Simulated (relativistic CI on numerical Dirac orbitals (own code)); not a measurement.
## Radial parameters of Cn76+

Computed by Dirac-Coulomb-Breit CI, orbitals from a KLI potential per configuration, model QED (radiative potential, 1s self-energy scaled to tabulated hydrogen-like ionisation energies up to Z = 110 and extrapolated), unscaled Slater integrals (own radial code, finite nucleus).

Slater integrals F^k, G^k are unscaled and averaged over j, outside the closed core [Ar] 3d10; ζ comes from projecting the Hamiltonian with its Breit term on Σ l·s of the shell.

- 4s2 4p5 4d: ζ(4p) = 5.0073e+06, F^2(4p,4d) = 427070, G^1(4p,4d) = 518280, G^3(4p,4d) = 332510, ζ(4d) = 532370 cm⁻¹; <r>(4p) = 0.2279, <r^2>(4p) = 0.05941, <r>(4d) = 0.2299, <r^2>(4d) = 0.06067 (bohr units).
- 4s2 4p5 4f: ζ(4p) = 4.9998e+06, F^2(4p,4f) = 443050, G^2(4p,4f) = 328530, G^4(4p,4f) = 246560, ζ(4f) = 121270 cm⁻¹; <r>(4p) = 0.228, <r^2>(4p) = 0.05946, <r>(4f) = 0.2087, <r^2>(4f) = 0.04892 (bohr units).
- 4s 4p6 4d: G^2(4s,4d) = 428090, ζ(4d) = 533780 cm⁻¹; <r>(4s) = 0.2123, <r^2>(4s) = 0.05108, <r>(4d) = 0.2299, <r^2>(4d) = 0.06066 (bohr units).

Averages of the first 10 configurations, taken without configuration mixing, which lowers the lowest level and can move excited configurations by several eV; other configurations of the list can lie among them:

| Configuration | Parity | States | Average energy above the lowest level (eV) |
| --- | --- | --- | --- |
| 4s2 4p6 | even | 1 | 0.2 |
| 4s2 4p5 4d | odd | 60 | 717.2 |
| 4s2 4p5 4f | even | 84 | 1163.8 |
| 4s 4p6 4d | even | 20 | 1578.6 |
| 4s 4p6 4f | odd | 28 | 2025.2 |
| 4s2 4p5 5s | odd | 12 | 2247.9 |
| 4p6 4d2 | even | 45 | 3166.0 |
| 4p5 4d3 | odd | 720 | 3878.2 |
| 4p5 4d2 4f | even | 3780 | 4316.2 |
| 4p5 4d2 5s | odd | 540 | 5412.6 |

Run time: the run behind this took 2.6 s of wall time on one thread of AMD EPYC 7R43 (Zen 3). The host was shared, so the time is rough.
